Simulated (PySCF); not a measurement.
Isomers of C12H16Ta (doublet state), from PBE0-D3(BJ)/def2-SVP geometry optimisation, gas phase, def2 core potentials past Kr in PySCF. One conformer each, no zero-point energy, no frequencies.

Question: Which is lower in electronic energy at this level?
A. Ta(C5H4Me)2H2, `[H][Ta+2]12345678([H])(<-[cH]9[cH]->1[cH]->2[c-]->3(C)[cH]->49)<-[cH]1[cH]->5[cH]->6[c-]->7(C)[cH]->81` [radical]: A = 1278, B = 559.9, C = 492.8 MHz, dipole 1.99 D
B. `[CH3][Ta+2]12345678([CH3])(<-[cH]9[cH]->1[cH]->2[cH-]->3[cH]->49)<-[cH]1[cH]->5[cH]->6[cH-]->7[cH]->81` (TaCp2Me2) [radical]: A = 1126, B = 719.7, C = 650.1 MHz, dipole 2.46 D

Answer: A. That is Ta(C5H4Me)2H2, `[H][Ta+2]12345678([H])(<-[cH]9[cH]->1[cH]->2[c-]->3(C)[cH]->49)<-[cH]1[cH]->5[cH]->6[c-]->7(C)[cH]->81` [radical], 9.5 kcal/mol below the other.

| SMILES | mapped SMILES | E (Eh) | relative (kcal/mol) | relative (kJ/mol) | dipole (D) | ⟨S²⟩ |
| --- | --- | --- | --- | --- | --- | --- |
| [H][Ta+2]12345678([H])(<-[cH]9[cH]->1[cH]->2[c-]->3(C)[cH]->49)<-[cH]1[cH]->5[cH]->6[c-]->7(C)[cH]->81 | – | -523.08106 | 0.0 | 0.0 | 1.99 | 0.754 |
| [CH3][Ta+2]12345678([CH3])(<-[cH]9[cH]->1[cH]->2[cH-]->3[cH]->49)<-[cH]1[cH]->5[cH]->6[cH-]->7[cH]->81 | – | -523.06590 | 9.5 | 39.8 | 2.46 | 0.755 |

Timing: of two timed runs behind this (PBE0-D3(BJ)/def2-SVP geometry optimisation; inputs of 29 atoms), the shorter needed 63 min of wall time and the longer 2 h, on one thread of Arm Neoverse N1. The hosts were shared with other jobs.
